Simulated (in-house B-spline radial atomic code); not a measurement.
The outermost shell (largest non-relativistic mean radius) with and without relativity; Dirac values are averaged over j. Computed with a radial B-spline atomic code at the basis-set limit: non-relativistic Hartree-Fock and Dirac-Hartree-Fock, averages of the configuration (point nuclei without relativity, finite nuclei with it).

```csv
ion,configuration,outermost shell,radius non-relativistic (bohr),radius Dirac (bohr),radius change (%),level non-relativistic (eV),level Dirac (eV),spin-orbit splitting (eV)
Mg,[Ne] 3s2,3s,3.2529,3.248,-0.15211,-6.886,-6.8965,-
Cl,[Ne] 3s2 3p5,?,?,?,?,?,?,?
Ti,[Ar] 3d2 4s2,4s,3.7662,3.741,-0.6681,-6.038,-6.0857,-
Cr,[Ar] 3d5 4s1,4s,3.8431,3.7938,-1.2821,-5.647,-5.7391,-
Sb,[Kr] 4d10 5s2 5p3,5p,2.9519,2.9278,-0.81579,-8.143,-8.1059,0.64319
Lu,[Xe] 4f14 5d1 6s2,6s,4.2588,3.9025,-8.3656,-5.411,-6.0544,-
Cm,[Rn] 5f7 6d1 7s2,?,?,?,?,?,?,?
Db,[Rn] 5f14 6d3 7s2,7s,4.2608,3.2784,-23.057,-5.473,-8.0771,-
```

Fill in the row of Cl.

outermost shell: 3p; radius non-relativistic (bohr): 1.842; radius Dirac (bohr): 1.8415; radius change (%): -0.030546; level non-relativistic (eV): -13.780; level Dirac (eV): -13.763; spin-orbit splitting (eV): 0.14123.

Fill in the row of Cm.

outermost shell: 7s; radius non-relativistic (bohr): 4.8621; radius Dirac (bohr): 4.0816; radius change (%): -16.053; level non-relativistic (eV): -4.712; level Dirac (eV): -5.8968.

Timing: 16 timed runs behind this took 0.03 to 2.5 s of wall time each (median 0.57 s), on one thread (processor not recorded).
